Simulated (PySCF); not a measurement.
Identify the unknown among the candidates.

All candidates are C7H12N2Si.

* Rotational structure: rotational constants A, B, C: 3.136, 0.519, 0.492 GHz [GFN2-xTB]
* 13C NMR: chemical shifts (computed TMS as zero) by class: 170.1 (1 C), 155.0 (1 C), 139.6 (1 C), 137.0 (1 C), 128.2 (1 C), 43.0 (1 C), 22.6 (1 C) ppm [GIAO PBE0/pcSseg-1]
* Dipole: 1.96 D [PBE0/pcSseg-1]
* NMR, other nuclei: isotropic shieldings of nuclei other than C and H, by class: -115 (1 N), 227 (1 N), 384 (1 Si) ppm [GIAO PBE0/pcSseg-1]
* 1H NMR: chemical shifts (computed TMS as zero) by class: 9.06 (1 H), 7.97 (1 H), 7.90 (1 H), 7.36 (1 H), 5.39 (2 H), 3.04 (2 H), 1.20 (3 H), -0.02 (1 H) ppm [GIAO PBE0/pcSseg-1]

Gas-phase values; electronic properties from PySCF, density fitting. Levels stand in brackets. Geometry: GFN2-xTB, one conformer, isolated molecule. Each NMR value is the plain mean over a class of atoms that symmetry, rotation or inversion makes alike.

Problem. Which candidate is it?
A. `CCN[SiH2]c1ccccn1`
B. `C=Cc1cnn([SiH](C)C)c1`
C. `C#CC[C@H](CCC#N)N[SiH3]`
D. `CNC[SiH2]c1ccccn1`

Solution. A. It is `CCN[SiH2]c1ccccn1`. Numbering: `[CH3:1][CH2:2][NH:3][SiH2:4][c:5]1[cH:6][cH:7][cH:8][cH:9][n:10]1`. Its formula, C7H12N2Si, gives 4 degrees of unsaturation: 1 ring and 3 π bonds in the structure found (Kekulé form). 7 carbons fall into 7 classes; from least to most shielded: substituted aromatic carbon [C5] (170.1 ppm), aromatic CH next to a ring nitrogen [C9] (155.0 ppm), aromatic CH carbon [C7] (139.6 ppm), aromatic CH carbon [C6] (137.0 ppm), aromatic CH carbon [C8] (128.2 ppm), chain sp3 carbon bound to nitrogen [C2] (43.0 ppm), methyl carbon [C1] (22.6 ppm). Hydrogen classes from least to most shielded: 1 H on an aromatic CH next to a ring nitrogen, C9 (9.06 ppm), 1 H on an aromatic CH carbon, C6 (7.97 ppm), 1 H on an aromatic CH carbon, C7 (7.90 ppm), 1 H on an aromatic CH carbon, C8 (7.36 ppm), 2 H on an SiH2 silicon, Si4 (5.39 ppm), 2 H on an sp3 carbon bound to nitrogen, C2 (3.04 ppm), 3 H on a methyl carbon, C1 (1.20 ppm, a mean of values up to 0.6 ppm apart in this geometry), 1 H on a silicon-bound nitrogen, N3 (-0.02 ppm). The other shieldings belong to: -115 ppm, pyridine-type nitrogen [N10]; 227 ppm, silicon-bound nitrogen [N3]; 384 ppm, SiH2 silicon [Si4]. The optimised geometry has point group C1 and is an asymmetric top.

The others, at the same levels:
- `C#CC[C@H](CCC#N)N[SiH3]` fails: its computed 13C shifts are 124.4 (1 C), 85.8 (1 C), 78.1 (1 C), 56.7 (1 C), 38.3 (1 C), 31.0 (1 C), 14.3 (1 C) ppm, 1H shifts are 4.74 (3 H), 3.05 (1 H), 2.98 (1 H), 2.86 (1 H), 2.70 (1 H), 2.25 (1 H), 1.94 (1 H), 1.57 (1 H), 0.81 (1 H), -0.96 (1 H) ppm and rotational constant A is 1.014 GHz (against 3.136 GHz).
- `CNC[SiH2]c1ccccn1` fails: its computed 13C shifts are 169.3 (1 C), 155.3 (1 C), 139.7 (1 C), 136.5 (1 C), 128.0 (1 C), 44.2 (1 C), 41.0 (1 C) ppm, 1H shifts are 9.02 (1 H), 7.83 (1 H), 7.81 (1 H), 7.34 (1 H), 4.71 (2 H), 2.80 (2 H), 2.67 (3 H), -0.23 (1 H) ppm and smallest rotational constant is 0.443 GHz (against 0.492 GHz).
- `C=Cc1cnn([SiH](C)C)c1` fails: it has 6 carbon classes against 7; its computed 13C shifts are 149.1 (1 C), 135.4 (1 C), 135.0 (1 C), 127.7 (1 C), 116.0 (1 C), -0.7 (2 C) ppm, 1H shifts are 7.98 (1 H), 7.74 (1 H), 6.78 (1 H), 5.87 (1 H), 5.35 (1 H), 5.32 (1 H), 0.49 (6 H) ppm and rotational constant A is 2.726 GHz (against 3.136 GHz).

Each candidate is one conformer, not necessarily the lowest. The conformers computed, where there is a choice (atom-mapped SMILES and torsion angles):
- `[CH3:1][CH2:2][NH:3][SiH2:4][c:5]1[cH:6][cH:7][cH:8][cH:9][n:10]1`: C1–C2–N3–Si4 -82°, C2–N3–Si4–C5 -179°, N3–Si4–C5–C6 72°
- `[CH:1]#[C:2][CH2:3][C@H:4]([CH2:5][CH2:6][C:7]#[N:8])[NH:9][SiH3:10]`: C2–C3–C4–C5 -64°, C3–C4–C5–C6 173°, C4–C5–C6–C7 -67°, C3–C4–N9–Si10 -93°
- `[CH3:1][NH:2][CH2:3][SiH2:4][c:5]1[cH:6][cH:7][cH:8][cH:9][n:10]1`: C1–N2–C3–Si4 -179°, N2–C3–Si4–C5 -179°, C3–Si4–C5–C6 143°
- `[CH2:1]=[CH:2][c:3]1[cH:4][n:5][n:6]([SiH:7]([CH3:8])[CH3:9])[cH:10]1`: C1–C2–C3–C4 180°, N5–N6–Si7–C8 60°

Time and hardware: 4 timed runs behind this (PBE0/pcSseg-1 NMR shielding; inputs of 22 atoms) took 49 s to 2.1 min of wall time each, on one thread of Arm Neoverse N1 or Arm Neoverse V1. The hosts were shared with other jobs.
